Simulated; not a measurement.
Reactions of CH7BN2O, SMILES `CNB(N)O`.

Computed with an electronic-structure code on PBE0-D4/def2-TZVP structures; ΔE is electronic, products minus reactants. CCSD(T)/CBS is the MP2 limit (def2-TZVPP, def2-QZVPP) plus CCSD(T) − MP2 in def2-TZVPP, frozen cores. This one scheme is used for every species. Double bonds are as drawn, so ΔE can hold a change between cis and trans. Functionals use def2-TZVPP. Elements past krypton have def2 core potentials. For In, Sn outer-core shells are correlated without core-valence functions, which leaves a few kJ/mol of doubt a bond. Each species was taken in one conformer, which may not be the lowest. Close contacts that the SMILES don't draw, and that count in the energies: O···B 1.75 Å in `BC(C)=O`.

```tsv
reaction	r2SCAN-D4 (kcal/mol)	PBE-D4 (kcal/mol)	ωB97X-V (kcal/mol)	PBE0-D4 (kcal/mol)	CCSD(T)/CBS(def2) (kcal/mol)
`CNB(N)O` + `C[O][SnH]([Cl])[O]C` → `COB(N)O` + `C[NH][SnH]([Cl])[O]C`	-2.7	-2.3	-2.9	-3.0	-3.2
`CNB(N)O` + `O[CH2][In]([F])[F]` → `NB(O)CO` + `C[NH][In]([F])[F]`	18.2	18.5	14.5	17.0	14.2
`CNB(N)O` + `NCF` → `NB(N)O` + `CNCF`	-1.8	-1.2	-1.7	-1.3	-1.7
`CNB(N)O` + `C/C(Cl)=C\O` → `CNB(C)O` + `N/C(Cl)=C\O`	18.2	16.3	18.6	17.9	19.8
`CNB(N)O` + `C[O][SnH]([F])[Cl]` → `NB(O)Cl` + `C[NH][SnH]([F])[O]C`	19.7	18.8	19.4	19.8	18.8
`CNB(N)O` + `BC(C)=O` → `BB(N)O` + `CNC(C)=O`	14.9	14.5	13.7	14.1	15.4
`CNB(N)O` + `CC1C=N1` → `CC1(C)C=N1` + `NB(N)O`	-12.2	-11.3	-11.5	-11.6	-12.5
`CNB(N)O` + `[SiH3]O[SiH2][SiH3]` → `NB(O)O[SiH3]` + `CN[SiH2][SiH3]`	4.4	4.1	4.9	4.5	5.1
`CNB(N)O` + CH₃OH → `COB(N)O` + CH₃NH₂	-9.3	-8.1	-9.0	-8.2	-8.7
`CNB(N)O` + `C#CB(C)F` → `CNB(C)N` + `C#CB(O)F`	-6.9	-7.4	-6.5	-7.0	-7.0
```

Largest T1 diagnostic: 0.017, for `BC(C)=O`.

Wall times of runs on species here (6 to 14 atoms): PBE-D4/def2-TZVPP single point (29 runs), 1.1 to 11 s each on 2 to 4 threads, plus one NVIDIA H100 GPU for 3 of the runs; PBE0-D4/def2-TZVP vibrational analysis (21 runs), 25 s to 3.1 min each on 2 to 4 threads, plus one NVIDIA H100 GPU for one of the runs. They ran on various AMD EPYC, Arm Neoverse and Intel Xeon processors (where recorded). Some hosts and some GPUs were shared with other jobs. The program was a development build.
